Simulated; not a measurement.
Program: an electronic-structure code.

The input (input.yaml):

```yaml
crystal:
  periodic: [false, false, false]
  atoms:
    - { symbol: B, position_ang: [-0.104372, -0.194462, -0.283727] }
    - { symbol: F, position_ang: [-0.438796, 0.237924, 0.937391] }
    - { symbol: O, position_ang: [1.195979, -0.124518, -0.651803] }
    - { symbol: H, position_ang: [1.317336, -0.459331, -1.548055] }
    - { symbol: O, position_ang: [-1.055971, -0.692303, -1.122503] }
    - { symbol: H, position_ang: [-1.932195, -0.66998, -0.720306] }
    - { symbol: Si, position_ang: [0.46564, -0.02596, 4.14457] }
    - { symbol: H, position_ang: [-0.582799, -1.054529, 3.892685] }
    - { symbol: H, position_ang: [0.995095, -0.161052, 5.533217] }
    - { symbol: H, position_ang: [-0.069817, 1.345612, 3.924333] }
magnetization:
  spin_polarized: true
  initial_magnetization: 2
basis:
  gaussian: { orbitals: "6-31G*" }
hamiltonian:
  xc: pbe0
neb:
  order_check: false
  images: 9
  f_tol: 0.05
  max_iterations: 8
  optimiser: lbfgs
  climbing: immediate
  final_atoms:
    - { symbol: B, position_ang: [0.40850755, -0.52736166, -0.59878421] }
    - { symbol: F, position_ang: [-1.40556525, -0.8044264, 2.44773351] }
    - { symbol: O, position_ang: [1.21394977, 0.02597013, -1.54054405] }
    - { symbol: H, position_ang: [1.81102762, -0.63039606, -1.91455281] }
    - { symbol: O, position_ang: [-0.50623474, 0.23580162, 0.04037217] }
    - { symbol: H, position_ang: [-1.01300887, -0.27363894, 0.68922614] }
    - { symbol: Si, position_ang: [-0.3925861, -0.10125605, 3.51100495] }
    - { symbol: H, position_ang: [-0.77492633, -0.57522319, 4.86503599] }
    - { symbol: H, position_ang: [0.99456694, -0.51806719, 3.19283632] }
    - { symbol: H, position_ang: [-0.54563059, 1.36999874, 3.41347398] }
  initial_path:
    images:
      - { positions_ang: [[-0.104372, -0.194462, -0.283727], [-0.438796, 0.237924, 0.937391], [1.195979, -0.124518, -0.651803], [1.317336, -0.459331, -1.548055], [-1.055971, -0.692303, -1.122503], [-1.932195, -0.66998, -0.720306], [0.46564, -0.02596, 4.14457], [-0.582799, -1.054529, 3.892685], [0.995095, -0.161052, 5.533217], [-0.069817, 1.345612, 3.924333]] }
      - { positions_ang: [[-0.0847797, -0.15600522, -0.22705293], [-0.3508309, 0.1903812, 1.06383758], [1.1990499, -0.10063871, -0.66366873], [1.35565761, -0.55900766, -1.41164298], [-1.09094405, -0.55411829, -1.03791523], [-1.89392263, -0.70537987, -0.67371649], [0.37450918, -0.02015102, 4.0075761], [-0.61285146, -1.07424952, 3.90460531], [1.07345193, -0.14147759, 5.21469007], [-0.17923989, 1.32204769, 3.9290893]] }
      - { positions_ang: [[-0.0651874, -0.11754845, -0.17037886], [-0.2628658, 0.14283841, 1.19028417], [1.2021208, -0.07675942, -0.67553447], [1.39397922, -0.65868433, -1.27523097], [-1.1259171, -0.41593359, -0.95332746], [-1.85565025, -0.74077974, -0.62712699], [0.28337837, -0.01434204, 3.8705822], [-0.64290392, -1.09397005, 3.91652561], [1.15180885, -0.12190318, 4.89616315], [-0.28866277, 1.29848338, 3.93384561]] }
      - { positions_ang: [[-0.04559509, -0.07909167, -0.11370478], [-0.1749007, 0.09529561, 1.31673075], [1.2051917, -0.05288013, -0.6874002], [1.43230083, -0.75836099, -1.13881895], [-1.16089015, -0.27774888, -0.86873969], [-1.81737788, -0.77617961, -0.58053748], [0.19224755, -0.00853306, 3.73358831], [-0.67295638, -1.11369057, 3.92844592], [1.23016578, -0.10232877, 4.57763622], [-0.39808566, 1.27491907, 3.93860191]] }
      - { positions_ang: [[-0.02600279, -0.0406349, -0.05703071], [-0.0869356, 0.04775281, 1.44317733], [1.20826259, -0.02900084, -0.69926593], [1.47062244, -0.85803765, -1.00240694], [-1.1958632, -0.13956417, -0.78415192], [-1.7791055, -0.81157948, -0.53394798], [0.10111674, -0.00272408, 3.59659441], [-0.70300883, -1.1334111, 3.94036622], [1.3085227, -0.08275436, 4.2591093], [-0.50750854, 1.25135476, 3.94335821]] }
      - { positions_ang: [[-0.00641049, -0.00217812, -0.00035664], [0.0010295, 0.00021001, 1.56962392], [1.21133349, -0.00512154, -0.71113167], [1.50894405, -0.95771432, -0.86599492], [-1.23083625, -0.00137947, -0.69956415], [-1.74083313, -0.84697935, -0.48735847], [0.00998592, 0.00308491, 3.45960051], [-0.73306129, -1.15313162, 3.95228653], [1.38687963, -0.06317995, 3.94058237], [-0.61693143, 1.22779045, 3.94811452]] }
      - { positions_ang: [[0.07657312, -0.10721483, -0.12004215], [-0.28028945, -0.16071727, 1.74524584], [1.21185675, 0.00109679, -0.87701414], [1.56936076, -0.89225067, -1.0757065], [-1.08591595, 0.04605675, -0.55157688], [-1.59526828, -0.73231127, -0.25204155], [-0.07052848, -0.01778329, 3.4698814], [-0.7414343, -1.03754993, 4.13483642], [1.30841709, -0.1541574, 3.79103316], [-0.60267126, 1.25623211, 3.84118641]] }
      - { positions_ang: [[0.15955672, -0.21225154, -0.23972767], [-0.5616084, -0.32164455, 1.92086775], [1.21238, 0.00731512, -1.04289662], [1.62977748, -0.82678702, -1.28541808], [-0.94099565, 0.09349297, -0.40358962], [-1.44970342, -0.61764318, -0.01672463], [-0.15104289, -0.03865148, 3.48016229], [-0.74980731, -0.92196825, 4.31738631], [1.22995455, -0.24513485, 3.64148395], [-0.58841109, 1.28467377, 3.7342583]] }
      - { positions_ang: [[0.24254033, -0.31728824, -0.35941318], [-0.84292735, -0.48257183, 2.09648967], [1.21290326, 0.01353346, -1.2087791], [1.69019419, -0.76132337, -1.49512965], [-0.79607535, 0.14092919, -0.25560235], [-1.30413857, -0.5029751, 0.2185923], [-0.23155729, -0.05951967, 3.49044317], [-0.75818031, -0.80638656, 4.4999362], [1.15149201, -0.33611229, 3.49193474], [-0.57415092, 1.31311543, 3.6273302]] }
      - { positions_ang: [[0.32552394, -0.42232495, -0.47909869], [-1.1242463, -0.64349912, 2.27211159], [1.21342651, 0.01975179, -1.37466157], [1.75061091, -0.69585972, -1.70484123], [-0.65115504, 0.1883654, -0.10761509], [-1.15857372, -0.38830702, 0.45390922], [-0.31207169, -0.08038786, 3.50072406], [-0.76655332, -0.69080488, 4.6824861], [1.07302948, -0.42708974, 3.34238553], [-0.55989076, 1.34155708, 3.52040209]] }
      - { positions_ang: [[0.40850755, -0.52736166, -0.59878421], [-1.40556525, -0.8044264, 2.44773351], [1.21394977, 0.02597013, -1.54054405], [1.81102762, -0.63039606, -1.91455281], [-0.50623474, 0.23580162, 0.04037217], [-1.01300887, -0.27363894, 0.68922614], [-0.3925861, -0.10125605, 3.51100495], [-0.77492633, -0.57522319, 4.86503599], [0.99456694, -0.51806719, 3.19283632], [-0.54563059, 1.36999874, 3.41347398]] }
```

Command:

```bash
$ dft run input.yaml --threads 2 --pin off --max-ram 3072MiB --backend cpu --events-out ev --progress --plain --runs-dir out
```

Does this input run?

The program refused the input.

```
Error: a molecule whose nuclei and cores have a total charge of 49 cannot have a net charge of 0 together with 2 unpaired electrons
```

Run time: the PBE0/6-31G* path search behind this (10 atoms in its input) lasted 0.03 s of wall time on 2 threads of Arm Neoverse V1. The host was shared, and the program was a development build.
